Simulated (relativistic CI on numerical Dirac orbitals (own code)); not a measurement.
## Inner-shell lines of No⁶⁶⁺

These numbers are calculated, not measured: Dirac-Coulomb-Breit CI, KLI orbitals optimised for each configuration, a model potential for QED, valence Slater integrals scaled by 0.9 (own radial code, finite nucleus).

CI space (outside the closed core [Ne] 3s2 3d10 4s2 4p6): 3p6, 3p5 4d, 3p5 5s, 3p5 5d. Levels of other configurations are missing.

The table holds the strongest lines. The upper levels have an inner-shell vacancy. Auger decay, open to those above the ionisation limit, is not computed, and radiative decays to configurations outside the model are missing too. Absolute energies can be off by a few tenths of a per cent, and at this charge the scaling can make term splittings too narrow, so close lines can change order. LS names give the leading component, which can be well under half, for lower levels too. Brackets number the levels in order of energy.

| λ (Å) | Upper | Lower | A (s⁻¹) | gA (s⁻¹) |
| --- | --- | --- | --- | --- |
| 2.44647 | 3p5 4d 3P°_1 [3] | 3p6 1S_0 [1] | 4.88e+13 | 1.46e+14 |
| 2.39596 | 3p5 4d 1P°_1 [8] | 3p6 1S_0 [1] | 4.94e+14 | 1.48e+15 |
| 1.93519 | 3p5 5s 1P°_1 [11] | 3p6 1S_0 [1] | 4.79e+13 | 1.44e+14 |
| 1.86217 | 3p5 4d 3D°_1 [13] | 3p6 1S_0 [1] | 1.81e+14 | 5.44e+14 |
| 1.8033 | 3p5 5d 3P°_1 [17] | 3p6 1S_0 [1] | 2.28e+13 | 6.84e+13 |
| 1.79043 | 3p5 5d 1P°_1 [21] | 3p6 1S_0 [1] | 2.60e+14 | 7.81e+14 |
| 1.55097 | 3p5 5s 3P°_1 [25] | 3p6 1S_0 [1] | 1.43e+13 | 4.29e+13 |
| 1.46469 | 3p5 5d 3D°_1 [27] | 3p6 1S_0 [1] | 1.14e+14 | 3.42e+14 |

Time and hardware: the run behind this took 0.67 s on one thread (processor not recorded).
